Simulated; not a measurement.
Reactions of `CC(C)C#N`.

Calculated with an electronic-structure code (gas phase, PBE0-D4/def2-TZVP geometries, no zero-point term in ΔE). CBS: MP2 limit from def2 TZ/QZ plus the TZ coupled-cluster correction, frozen cores. This one scheme is used for every species. Functionals use def2-TZVPP. For Br, Ge, Ti outer-core shells are correlated without core-valence functions, which leaves a few kJ/mol of doubt a bond. Scalar relativity is left out up to krypton. One conformer a species, not always the lowest.

```
                                                                        reaction  PBE-D4 (kJ/mol)  PBE0-D4 (kJ/mol)  r2SCAN-D4 (kJ/mol)  B2PLYP (kJ/mol)  CCSD(T)/CBS(def2) (kJ/mol)
                                         `CC(C)C#N` + SiH₄ → `N#C[SiH3]` + `CCC`              -33               -33                 -36              -40                         -39
                                   `CC(C)C#N` + `O[SiH]` → `CC(C)O[SiH]` + `C#N`               61                65                  61               62                          60
                          `CC(C)C#N` + `C[NH][GeH3]` → `C[N](C)[GeH3]` + `CCC#N`               26                28                  29               29                          31
`CC(C)C#N` + `[OH][Ti]([OH])([OH])[OH]` → `CC(C)[O][Ti]([OH])([OH])[OH]` + `C#N`               55                59                  54               54                          48
                                               `CC(C)C#N` + CH₄ → `CC#N` + `CCC`                9                 9                  10                9                          12
                         `CC(C)C#N` + `CCCC(C)(C)C` → `CC(C)CC(C)(C)C` + `CCC#N`                9                10                  10               13                          10
           `CC(C)C#N` + `O[Si]([SiH3])(Cl)Cl` → `CO[Si]([SiH3])(Cl)Cl` + `CCC#N`               50                52                  52               50                          55
                                       `CC(C)C#N` + `NBCBr` → `CNBCBr` + `CCC#N`               42                44                  46               43                          47
```

Largest T1 diagnostic: 0.024, for `[OH][Ti]([OH])([OH])[OH]`.

Wall times of runs on species here (3 to 26 atoms): PBE-D4/def2-TZVPP single point (20 runs), 0.3 to 15 s each on 2 to 6 threads, plus one NVIDIA H100 GPU for 3 of the runs; r2SCAN-D4/def2-TZVPP single point (20 runs), 0.6 to 21 s each on 2 to 6 threads, plus one NVIDIA H100 GPU for 3 of the runs; PBE0-D4/def2-TZVP relaxation (20 runs), 0.85 s to 2 min each on 2 to 6 threads, plus one NVIDIA H100 GPU for 4 of the runs; PBE0-D4/def2-TZVP vibrational analysis (15 runs), 1.7 s to 3.4 min each on 2 to 4 threads. They ran on various AMD EPYC, Arm Neoverse and Intel Xeon processors (where recorded). Some hosts and some GPUs were shared with other jobs. The program was a development build.
